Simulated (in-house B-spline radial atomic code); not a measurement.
Settings and results of a run for At V (At4+). Method: scalar-relativistic (X2C) r2SCAN0, spin-polarised, spherical fractional occupations, Fermi nucleus of rms radius 5.53912 fm. Calculated with an all-electron radial atomic-structure program (B-spline basis).

Command:
```bash
python run_scf.py task.json out
```
Settings (nuclear radius in fm, mass in u):
```
Z                85
configuration    [Xe] 4f14 5d10 6s2 6p1
hamiltonian      x2c
method           r2scan0
spin_polarised   True
nucleus          fermi
rms_radius       5.53912
atomic_mass      209.98715
speed_of_light   137.035999084
```

Output (hartree, bohr):
```
 radial grid: 73 intervals, B-splines of order 8, outer radius 40.8511 bohr

 iter        energy (Eh)    residual
    1      -22869.982704    2.15e-01
    2      -22870.001760    3.49e-03
    3      -22870.001809    1.34e-03
    4      -22870.001814    6.50e-04
    5      -22870.001815    6.32e-05
    6      -22870.001815    1.16e-05
    7      -22870.001815    1.92e-06
    8      -22870.001815    5.28e-07

 total energy                    -22870.00182
 kinetic                           26995.9721
 electron-nucleus                 -58083.5591
 Hartree                            8637.1176
 exact exchange                     -103.3599
 exchange-correlation               -316.1725

 orbital      occ     eigenvalue          <r>       <r^2>       <1/r>       r_max
 1s up      1.000     -3520.8862    0.0143974 0.000295648     121.166    0.008269
 1s down    1.000     -3520.8844    0.0143974 0.000295648     121.166    0.008269
 2s up      1.000      -641.7983    0.0633555  0.00482435      28.706     0.05411
 2s down    1.000      -641.7981    0.0633554  0.00482435      28.706     0.05411
 2p up      3.000      -549.2940     0.058107  0.00415052     22.3015      0.0448
 2p down    3.000      -549.2929     0.058107  0.00415053     22.3014      0.0448
 3s up      1.000      -158.8628     0.165128   0.0313563     10.2467      0.1533
 3s down    1.000      -158.8621     0.165128   0.0313563     10.2466      0.1533
 3p up      3.000      -132.3000     0.167357   0.0326147     8.56668      0.1536
 3p down    3.000      -132.2988     0.167358   0.0326148     8.56663      0.1536
 3d up      5.000      -104.9120     0.152811   0.0273306     7.84258      0.1257
 3d down    5.000      -104.9112     0.152811   0.0273306     7.84258      0.1257
 4s up      1.000       -39.2090     0.363089    0.148902     4.27834       0.344
 4s down    1.000       -39.2071     0.363091    0.148901     4.27824       0.344
 4p up      3.000       -30.3926     0.386682    0.170002     3.67439      0.3627
 4p down    3.000       -30.3904     0.386682        0.17     3.67431      0.3627
 4d up      5.000       -20.1060      0.40608    0.190168       3.266      0.3688
 4d down    5.000       -20.1042     0.406059    0.190146     3.26612      0.3688
 5s up      1.000        -8.7281     0.792599    0.702918     1.78289      0.7388
 5s down    1.000        -8.7223       0.7929     0.70344     1.78204       0.739
 5p up      3.000        -6.1445     0.893875    0.898581     1.50728      0.8184
 5p down    3.000        -6.1400     0.894032    0.898645     1.50653      0.8187
 4f up      7.000        -9.0367     0.417674    0.206921     2.88127      0.3286
 4f down    7.000        -9.0349     0.417638    0.206883     2.88146      0.3286
 5d up      5.000        -3.1209      1.10962     1.40746     1.18113      0.9628
 5d down    5.000        -3.1140      1.10496     1.39344     1.18493      0.9624
 6s up      1.000        -2.2111      1.82828     3.72184    0.717391       1.675
 6s down    1.000        -2.1513      1.80947     3.64844    0.727991       1.662
 6p up      1.000        -1.5572      2.17477     5.26619    0.586699       1.985
```

Time taken, with all properties: 0.92 s on 1 thread of Arm Neoverse V1, with other jobs on the host.

Caution: exact exchange at fractional occupations of open shells leaves self-interaction of up to several eV.

One-electron X2C: radii and densities carry no picture-change correction, so inner-shell <1/r> comes out high (for 1s by about 2 % at Z = 33, 5 % at 54, 10 % at 75, 30 % at 118) and <r> low.
